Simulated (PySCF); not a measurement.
[(Cl)3Sn]2NH.
Geometry (PBE0-D3(BJ)/def2-SVP, Å), atoms numbered from 1 in this order:
```
atom  x, y, z in Å
Sn1   -0.9712   -1.2790    0.7704
Cl2   -1.0813   -1.7106    3.0485
Cl3   -1.3186   -3.2547   -0.3853
Cl4   -2.5960    0.2362    0.1023
N5     0.7621   -0.4069    0.2751
Sn6    0.8865    1.2601   -0.8384
Cl7    3.1503    1.6311   -1.1904
Cl8   -0.2299    0.8962   -2.8320
Cl9   -0.0375    3.1331    0.1701
H10    1.5602   -0.5822    0.8842
```

Computed at PBE0/pcSseg-1 (def2-TZVP on Sn) (PySCF, non-relativistic but for the core potentials past Kr), with Q(35Cl) = −0.0817 b, Q(14N) = 0.02044 b: Cl2, 35Cl (I = 3/2): χzz = -51.51 MHz, η = 0.042; Cl3, 35Cl (I = 3/2): χzz = -52.03 MHz, η = 0.021; Cl4, 35Cl (I = 3/2): χzz = -49.83 MHz, η = 0.069; N5, 14N (I = 1): χzz = -4.668 MHz, η = 0.138.

**Question.** Where would the pure quadrupole (NQR) lines of 35Cl at Cl2 fall for the rigid, isolated species?

**Answer.** From ν = (|χ|/2)√(1 + η²/3): ν = 25.76 MHz (chlorine bonded to Sn). For 37Cl the ratio of quadrupole moments, 0.7881, gives 20.30 MHz.

**Question.** Find the zero-field quadrupole resonance frequencies of 35Cl at Cl3.

**Answer.** From ν = (|χ|/2)√(1 + η²/3): ν = 26.02 MHz (chlorine bonded to Sn). For 37Cl the ratio of quadrupole moments, 0.7881, gives 20.51 MHz.

**Question.** Find the zero-field quadrupole resonance frequencies of 35Cl at Cl4.

**Answer.** From ν = (|χ|/2)√(1 + η²/3): ν = 24.93 MHz (chlorine bonded to Sn). For 37Cl the ratio of quadrupole moments, 0.7881, gives 19.65 MHz.

**Question.** Where would the pure quadrupole (NQR) lines of 14N at N5 fall for the rigid, isolated species?

**Answer.** From ν± = (3/4)|χ|(1 ± η/3) and ν0 = |χ|η/2: ν+ 3.662 MHz, ν− 3.340 MHz, ν0 0.322 MHz (nitrogen bonded to 2 Sn and H).

**Question.** Apply the simplest Townes–Dailey estimate (no s hybridisation, no π bonding), ionic character = 1 − χzz/χ0, where χ0 is the coupling for one missing p electron along the bond: −109.74 MHz for 35Cl.

**Answer.** Cl2 on Sn1: 1 − (-51.51)/(-109.74) = 0.53; Cl3 on Sn1: 1 − (-52.03)/(-109.74) = 0.53; Cl4 on Sn1: 1 − (-49.83)/(-109.74) = 0.55. In this model a purely covalent bond gives χ0 and a free halide ion gives zero; s hybridisation or π bonding, where present, is counted here as ionic character.

In a crystal, neighbours and librations shift these lines. Atoms past krypton carry effective core potentials; spin–orbit coupling is left out. The basis is small and wasn't made for field gradients, so the couplings can be 20 % off.

Run time: the PBE0/pcSseg-1 Sn:def2-TZVP NMR shielding run behind this (10 atoms in its input) took 70 s on one thread of Intel Xeon 6975P-C, with a peak memory of 1.5 GiB. The host was shared with other jobs, which can slow a run.
